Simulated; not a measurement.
Input:

Input:
```yaml
crystal:
  periodic: [false, false, false]
  atoms:
    - {symbol: Ga, position_ang: [-0.00000000, -0.00000000, -0.40510264]}
    - {symbol: F, position_ang: [0.00000000, 0.00000000, 1.39535353]}
basis:
  gaussian:
    orbitals: def2-SVPD
magnetization: {spin_polarized: true, initial_magnetization: 2}
correlation: {method: ccsd_t, electrons: outside_noble_gas}
```

**Question.** Which total energy does the run end on?

**Answer.** -2022.55247 Eh (CCSD(T)/def2-SVPD, unrestricted reference, 15 core orbitals frozen). This is the triplet of GaF, an excited state; the ground state is a closed-shell singlet. The basis has 61 functions.
